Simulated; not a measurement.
Species: Au14+. Configuration: [Kr] 4d10 4f13.5 5s2 5p3 6s0.5 (fractional occupations, a model configuration).

Method: scalar-relativistic Kohn-Sham, exchange-only PBE, spin-polarised, spherical densities, finite nucleus; open shells are filled with parallel spins first (spin-orbit coupling, left out, can overturn this in heavy ions); Fermi nuclear charge, rms radius 5.4371 fm; computed with a radial shooting solver on a logarithmic mesh with Libxc functionals.

Energy parts (eV):
total: -515301.54
kinetic: 576572.47
electron-nucleus: -1263038.88
Hartree: 180614.97
exchange: -9450.11

Orbitals (lengths in bohr, moments of r in powers of bohr):
orbital  occ.  eigenvalue (eV)   <1/r>      <r>
1s up       1        -81041.68   95.70  0.01687
1s down     1        -81041.10   95.70  0.01687
2s up       1        -14544.30   22.45  0.07113
2s down     1        -14543.98   22.45  0.07113
2p up       3        -12618.53   19.97  0.06424
2p down     3        -12618.05   19.97  0.06424
3s up       1        -3655.378   8.324   0.1838
3s down     1        -3654.613   8.325   0.1838
3p up       3        -3096.427   7.596   0.1850
3p down     3        -3095.602   7.596   0.1850
3d up       5        -2498.698   7.150   0.1676
3d down     5        -2497.975   7.150   0.1676
4s up       1        -1017.351   3.579   0.4059
4s down     1        -1015.921   3.578   0.4058
4p up       3        -833.2775   3.236   0.4316
4p down     3        -831.8033   3.237   0.4314
4d up       5        -612.1003   2.909   0.4543
4d down     5        -610.4514   2.913   0.4535
5s up       1        -373.9940   1.586   0.8606
5s down     1        -368.0857   1.593   0.8587
4f up       7        -365.8044   2.525   0.4798
4f down   6.5        -363.7561   2.535   0.4770
5p up       3        -317.1899   1.423   0.9429
5p down     0        -311.0363   1.424   0.9432
5d up       0        -246.0595   1.227    1.073
5d down     0        -240.1258   1.221    1.078
6s up     0.5        -194.0314  0.8719    1.557
6s down     0        -190.1111  0.8712    1.558
5f up       0        -173.4866  0.9958    1.307
6p up       0        -171.1102  0.7958    1.698
5f down     0        -168.4436  0.9806    1.320
6p down     0        -167.1442  0.7978    1.698
7s up       0        -119.6119  0.5611    2.450

The highest occupied level is 6s up at -194.03 eV. The configuration is held as typed, so some empty levels lie below it. Spin moment in Bohr magnetons: 4. The density falls to 0.001 e/bohr^3 at r = 2.42 bohr. The electron density at the nucleus is 2.303e+06 e/bohr^3 (large components only). Summed over all electrons, <r^2> = 14.34 bohr^2, which gives a Langevin (diamagnetic) susceptibility term of -11.4 x 10^-6 cm^3/mol. The spin density at the nucleus is 309.6 e/bohr^3 (1s -8.0, 2s 2.3, 3s -1.5, 4s 3.3, 5s -23.9, 6s 337.3).

The run behind this took 0.28 s of wall time on one thread (processor not recorded).
